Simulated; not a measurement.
Abridged output of a molecular run:

```
Functional definition: HF
1568 factors; integrals over basis functions are off by at most 1.2e-3 eV
mean field evaluation 1: about -61786.1025 eV, gradient 4.2e1 eV
mean field evaluation 2: about -61786.3282 eV, gradient 4.2e1 eV
mean field evaluation 4: about -61790.5102 eV, gradient 4.3e0 eV
mean field evaluation 8: about -61790.5806 eV, gradient 2.9e-1 eV
mean field -61790.58092912 eV, -2270.7619659849 hartree, gradient 1.6e-6 eV, S^2 0.000000; 0 other end points of the search recorded, 0 dependent functions left out
13 core orbitals not correlated: weight in the atoms' cores, before any rotation towards them, 1.000 or more for the frozen orbitals, at most 0.000 for the correlated occupied ones
reference -61790.58092912 eV, -2270.7619659849 hartree; 19, 19 occupied and 224, 224 virtual orbitals, 1568 factors
second order -26.37815833 eV of doubles, -0.00000000 eV of singles
cycle   1  -26.29341467 eV  change    8.5e-2 eV  update   1.2e-1
cycle   2  -27.03993984 eV  change   -7.5e-1 eV  update   3.5e-2
cycle   3  -27.17934476 eV  change   -1.4e-1 eV  update   1.9e-2
cycle   4  -27.15897538 eV  change    2.0e-2 eV  update   5.2e-3
cycle   5  -27.15799114 eV  change    9.8e-4 eV  update   2.8e-3
cycle   6  -27.15916662 eV  change   -1.2e-3 eV  update   9.7e-4
cycle   7  -27.15853804 eV  change    6.3e-4 eV  update   4.1e-4
cycle   8  -27.15847346 eV  change    6.5e-5 eV  update   1.5e-4
cycle   9  -27.15856275 eV  change   -8.9e-5 eV  update   6.0e-5
cycle  10  -27.15857380 eV  change   -1.1e-5 eV  update   2.4e-5
perturbative correction -1.11657497 eV, -0.0410333733 hartree
Total energy: -61818.85607789 eV, -2271.8010585368 hartree
```

Its atoms:

Z-matrix (Å, degrees):
```
C
N 1 1.445
B 1 1.565 2 53.2
O 1 1.395 2 118.3 3 113.9
H 1 1.087 2 116.2 3 -114.4
H 2 1.006 1 136.8 3 -178.6
Ge 3 2.037 1 155.3 2 173.2
H 4 0.960 1 109.4 2 -72.4
H 7 1.538 3 112.5 1 -173.2
H 7 1.538 3 110.3 1 65.6
H 7 1.539 3 109.9 1 -52.8
```

Problem. Which basis set was used?
A. def2-TZVPP
B. cc-pV(D+d)Z
C. def2-TZVPPD
D. def2-SVP

Solution. A. It gives 256 functions.

Problem. Write the keys of the input that set method, charge and spin (a neutral closed shell needs none for the last two).

Solution. 
```yaml
correlation: {method: ccsd_t}
```

Wall-clock time of a run on this molecule (11 atoms): CCSD(T)/def2-TZVPP single point, 3.7 min. It ran on 4 threads of Arm Neoverse V2. The host was shared, and the program was a development build.
